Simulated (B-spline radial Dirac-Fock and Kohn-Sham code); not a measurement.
**Magnetic form factor of the 4f shell of Rn³⁸⁺**

System: Rn³⁸⁺, 1s2 2s2 2p6 3s2 3p6 3d10 4s2 4p6 4d10 4f2.

These are calculated numbers from a radial atomic solver; the model is configuration-average Dirac-Fock orbitals. ⟨j_K⟩ is the integral of the 4f radial density with the spherical Bessel function j_K(4πsr), s = sin θ/λ.

Hund's rules give S = 1, L = 5, J = 4 for 4f2, so g = 0.800, and the dipole approximation is F = ⟨j0⟩ + C₂⟨j2⟩ with C₂ = (2 − g)/g = 1.500.

```
s (Å⁻¹)    ⟨j0⟩    ⟨j2⟩    ⟨j4⟩    ⟨j6⟩  F (dipole)
      0  1.0000  0.0000  0.0000  0.0000      1.0000
   0.05  0.9976  0.0009  0.0000  0.0000      0.9991
    0.1  0.9906  0.0038  0.0000  0.0000      0.9962
   0.15  0.9789  0.0084  0.0000  0.0000      0.9915
    0.2  0.9628  0.0148  0.0001  0.0000      0.9849
   0.25  0.9424  0.0228  0.0002  0.0000      0.9765
    0.3  0.9181  0.0322  0.0004  0.0000      0.9664
   0.35  0.8901  0.0429  0.0008  0.0000      0.9545
    0.4  0.8588  0.0547  0.0013  0.0000      0.9409
   0.45  0.8246  0.0674  0.0020  0.0000      0.9258
    0.5  0.7879  0.0808  0.0029  0.0001      0.9091
    0.6  0.7087  0.1085  0.0057  0.0002      0.8714
    0.7  0.6245  0.1362  0.0098  0.0004      0.8288
    0.8  0.5388  0.1622  0.0154  0.0009      0.7821
    0.9  0.4545  0.1851  0.0224  0.0017      0.7322
      1  0.3741  0.2040  0.0307  0.0028      0.6800
    1.1  0.2995  0.2181  0.0401  0.0045      0.6267
    1.2  0.2323  0.2271  0.0502  0.0066      0.5730
    1.4  0.1223  0.2306  0.0712  0.0128      0.4682
    1.6  0.0450  0.2176  0.0904  0.0211      0.3714
```

Radial moments of the shell: ⟨r²⟩ = 0.1286, ⟨r⁴⟩ = 0.02632, ⟨r⁶⟩ = 0.007883 in powers of bohr.
